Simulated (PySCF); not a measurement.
## Unknown compound

Molecular formula: C5H4N2O. Simulated spectra:

¹H NMR (400 MHz, computed): δ 10.45 (s, 1H), 9.36 (d, 2H), 7.37 (t, 1H).

¹³C{¹H} NMR (computed): δ 199.0 (CH), 164.2 (CH, 2C), 163.7 (C), 127.7 (CH).

- shieldings: GIAO PBE0/pcSseg-1
- GFN2-xTB geometry
- code: PySCF 2.14
- one conformer, fast rotation and ring inversion assumed for equivalent nuclei, no solvent, non-relativistic Hamiltonian

Referencing at the same level of theory: ¹H (σ = 31.72 ppm) and ¹³C (σ = 186.93 ppm) against TMS.

Q: Choose the structure that fits.
A. O=Cc1ncccn1
B. C[C@H]1OC1(C#N)C#N
C. CC#Cc1ncno1

A: A. 

1. The formula gives 5 degrees of unsaturation (1 ring in the answer).
2. 4 carbon signals for 5 carbons: some carbons are equivalent by symmetry or fast rotation.
3. Carbon types of the structure: 1 × C, 4 × CH, which accounts for all hydrogens.
4. δC 199.0: aldehyde carbonyl carbon; low-lying n→π* states of the double bond to the heteroatom give a large paramagnetic term (-255 ppm).
5. δC 164.2: aromatic CH next to a ring nitrogen; the adjacent pyridine-type nitrogen withdraws density from it.
6. δC 127.7: aromatic CH; the aromatic region.
7. δH 10.45: hydrogen on an aldehyde carbonyl carbon; the C=O anisotropy and electron withdrawal place aldehyde protons far downfield.
8. δH 9.36: hydrogen on an aromatic CH next to a ring nitrogen; ring current plus the neighbouring ring nitrogen.

The others: C[C@H]1OC1(C#N)C#N would give 5 carbon signals, not 4; CC#Cc1ncno1 would give 5 carbon signals, not 4.

Shifts are as computed. Against solution values, carbons near 30 ppm lie about +3 ppm off and those near 130 ppm about +5 ppm (rms about the fit 2.1 ppm; single classes can miss by 10 ppm). Of 1328 compounds with measured shifts, 309 miss one by over three times the rms of a fit or turn the order of signals round; such compounds aren't used in these exercises. Signals without a measured value on file couldn't be tested in this way; 1H shifts scatter by 0.2 ppm about their fit, and single ones miss by 0.5 ppm. No couplings were computed; multiplicities are counted from neighbouring protons, with m where these are inequivalent, close in shift, in a saturated or five-membered ring or joined by F or P, and br s for small geminal =CH2 splittings.

Time and hardware: 3 timed runs behind this (PBE0/pcSseg-1 NMR shielding; inputs of 12 atoms) took 12 to 17 s of wall time each, on one thread of AMD EPYC 9R14 (where recorded). Some hosts were shared with other jobs, which can slow a run.
